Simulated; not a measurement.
```xyz
10

C     1.505    0.823   -0.273
B     0.081    0.386   -0.683
Sn   -1.275   -0.787    0.684
Cl   -3.080   -1.597   -0.588
H     1.735    0.842    0.794
H     2.143    0.036   -0.716
H     1.832    1.753   -0.746
H    -0.328    0.608   -1.785
H    -2.014    0.127    1.927
H    -0.597   -2.191    1.385
```

The species carries charge 0 and has multiplicity 1. Sn: def2 effective core potential.

Q: List the r2SCAN/def2-TZVPP orbital energies in eV (the Gaussian-basis code of the program). (Best estimate.)

A: Computed: Occupied: -2752.44, -273.19, -253.81, -192.35, -192.21, -192.20, -181.49, -137.32, -92.21, -92.09, -92.05, -26.65, -26.54, -26.48, -26.42, -26.39, -20.13, -19.01, -13.60, -12.09, -10.96, -10.82, -9.22, -8.69, -8.60, -7.81, -7.21, -6.78. Lowest empty: -2.96, -1.01, -0.14, 0.86, 1.33, 1.69, 2.18, 2.56.
